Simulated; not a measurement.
Input for the program: U-CCSD(T)/cc-pVTZ on FGaH4O (SMILES O.[F][GaH2]), a point of a bond scan (R = 5.810 Å). The run froze 16 orbitals, filled d shells among them.

Input:
```yaml
crystal:
  periodic: [false, false, false]
  atoms:
    - {symbol: Ga, position_ang: [0.35456496, -0.41925866, -0.04569609]}
    - {symbol: H, position_ang: [0.62777610, -1.19264869, 1.27827245]}
    - {symbol: H, position_ang: [1.26663665, -0.18702205, -1.29555498]}
    - {symbol: F, position_ang: [-5.30499594, 0.01608819, -1.28414022]}
    - {symbol: O, position_ang: [0.03842161, 1.62799176, 0.61154418]}
    - {symbol: H, position_ang: [-0.90847460, 1.59971507, 0.38587673]}
    - {symbol: H, position_ang: [0.44160570, 2.30195500, 0.05002015]}
basis:
  gaussian:
    orbitals: cc-pVTZ
correlation: {method: ccsd_t, electrons: outside_noble_gas}
scf: {omitted_lower_state_checks: [cluster_reference]}
magnetization: {spin_polarized: true, initial_magnetization: 0}
```

Q: Predict the final total energy.

A: -2100.4530 hartree (reference determinant -2099.8692, T1 diagnostic 0.010). Its determinant has ⟨S²⟩ = 1.01, a mixture of spin states.

Q: How many basis functions does it have, and what does it roughly cost on one machine?

A: 159 functions; around 4 core-minutes (rough).
